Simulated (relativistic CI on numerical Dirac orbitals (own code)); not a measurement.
## Electric-dipole transitions in Sg⁶⁷⁺

Computed by Dirac-Coulomb-Breit CI, orbitals from a KLI potential per configuration, model QED (radiative potential, 1s self-energy scaled to tabulated hydrogen-like ionisation energies), unscaled Slater integrals (own radial code, finite nucleus).

Configuration list (outside the closed core [Ar] 3d10): 4s2.4p6.4d3, 4s2.4p6.4d2.4f, 4s2.4p5.4d4, 4s2.4p5.4d3.4f, 4s.4p6.4d4, 4s.4p6.4d3.4f, 4s2.4p6.4d.4f.5s, 4s2.4p6.4d2.5s, 4s2.4p6.4d2.5p, 4s2.4p5.4d3.5s, 4s2.4p6.4d2.5f, 4p6.4d4.4f, 4s2.4p6.4d.5s.5p, 4s.4p6.4d2.4f.5s, 4s2.4p6.4d2.6s, 4s2.4p6.4d2.6p, 4s2.4p6.4d2.6f, 4s2.4p6.4d2.7p, 4s2.4p6.4d.4f2, 4s2.4p6.4f3, 4s2.4p5.4d.4f3, 4s.4p6.4d.4f3, 4s2.4p6.4f2.5s, 4p6.4d5, 4p5.4d6, 4p5.4d5.4f, 4s2.4p6.4d.5s2, 4s2.4p6.4f.5s2, 4s2.4p5.4d.4f.5s2, 4s.4p6.4d.4f.5s2. Double excitations out of closed p, d and f shells are left out; levels of such configurations are missing from the list, as are those of other unlisted configurations, and high levels can miss mixing partners. These lack a partner that the ground configuration has and come out too high: 4s2.4p6.4d2.5p, 4s2.4p5.4d3.5s, 4s2.4p6.4d2.5f, 4s2.4p6.4d2.6s, 4s2.4p6.4d2.6p.

```tsv
λ vac (Å)	Lower	Upper	A (s⁻¹)	log gf	S velocity/length
24.510	4s2.4p6.4d3 2D_3/2 [1]	4s2.4p6.4d2.4f 2F°_5/2 [46]	9.34e+12	0.70	0.90
24.571	4s2.4p6.4d3 4F_5/2 [2]	4s2.4p6.4d2.4f 4G°_5/2 [116]	5.55e+12	0.48	0.89
24.575	4s2.4p6.4d3 4F_5/2 [2]	4s2.4p6.4d2.4f 4G°_7/2 [115]	3.45e+12	0.40	0.89
24.633	4s2.4p6.4d3 4P_3/2 [3]	4s2.4p6.4d2.4f 4D°_3/2 [120]	5.17e+12	0.27	0.89
24.733	4s2.4p6.4d3 2D_3/2 [1]	4s2.4p6.4d2.4f 2P°_3/2 [45]	5.53e+12	0.31	0.89
24.747	4s2.4p6.4d3 4P_3/2 [3]	4s2.4p6.4d2.4f 4G°_5/2 [116]	3.39e+12	0.27	0.88
24.834	4s2.4p6.4d3 2H_9/2 [4]	4s2.4p6.4d2.4f 4G°_9/2 [119]	2.66e+12	0.39	0.86
24.862	4s2.4p6.4d3 2G_7/2 [5]	4s2.4p6.4d2.4f 4G°_9/2 [119]	3.44e+12	0.50	0.89
24.938	4s2.4p6.4d3 2G_7/2 [5]	4s2.4p6.4d2.4f 4G°_7/2 [115]	4.46e+12	0.52	0.87
25.050	4s2.4p6.4d3 2H_9/2 [4]	4s2.4p6.4d2.4f 2I°_11/2 [114]	5.52e+12	0.79	0.93
25.156	4s2.4p6.4d3 2D_5/2 [7]	4s2.4p6.4d2.4f 2F°_5/2 [132]	4.95e+12	0.45	0.87
25.406	4s2.4p6.4d3 4F_9/2 [9]	4s2.4p6.4d2.4f 4G°_9/2 [185]	3.69e+12	0.55	0.87
25.437	4s2.4p6.4d3 4F_9/2 [9]	4s2.4p6.4d2.4f 2H°_11/2 [184]	3.01e+12	0.55	0.94
25.765	4s2.4p6.4d3 2H_11/2 [13]	4s2.4p6.4d2.4f 2H°_11/2 [184]	3.31e+12	0.60	0.86
25.773	4s2.4p6.4d3 2F_7/2 [14]	4s2.4p6.4d2.4f 2G°_9/2 [190]	4.43e+12	0.64	0.91
25.897	4s2.4p6.4d3 2H_11/2 [13]	4s2.4p6.4d2.4f 2I°_13/2 [183]	3.66e+12	0.71	0.97
25.955	4s2.4p6.4d3 2H_9/2 [4]	4s2.4p6.4d2.4f 2G°_9/2 [105]	2.95e+12	0.47	0.87
27.094	4s2.4p6.4d3 2H_11/2 [13]	4s2.4p5.4d4 2G°_9/2 [179]	4.11e+12	0.66	0.87
27.236	4s2.4p6.4d3 4F_9/2 [9]	4s2.4p5.4d4 4D°_7/2 [176]	3.43e+12	0.49	0.84
27.982	4s2.4p6.4d3 2G_9/2 [18]	4s2.4p5.4d4 4F°_9/2 [243]	3.99e+12	0.67	0.85
```

Terms are leading LS components. Brackets give the number of a level in order of energy, since labels repeat. The list gives strong lines, with weight on those to low levels, among the lowest 400 of 9109 levels, so that lines to higher ones, which can be the strongest, are missing. Levels whose partners in the same complex of configurations lie outside the list can be far off, and so can their lines. Rates are taken at the computed energies, electric ones in the length gauge. A velocity-to-length ratio far from 1 marks an uncertain rate.

At this charge energies of transitions that change n are usually good to better than 1 %, and those within a shell (Δn = 0) to a few per cent.

LS names give the leading component of a level, which can be under half, so a name can repeat, a term be missing and a line seem to break the LS rules.

Timing: the calculation behind this took 9 s on one thread of Intel Xeon 6975P-C (Granite Rapids). The host was shared with other jobs, which can slow a run.
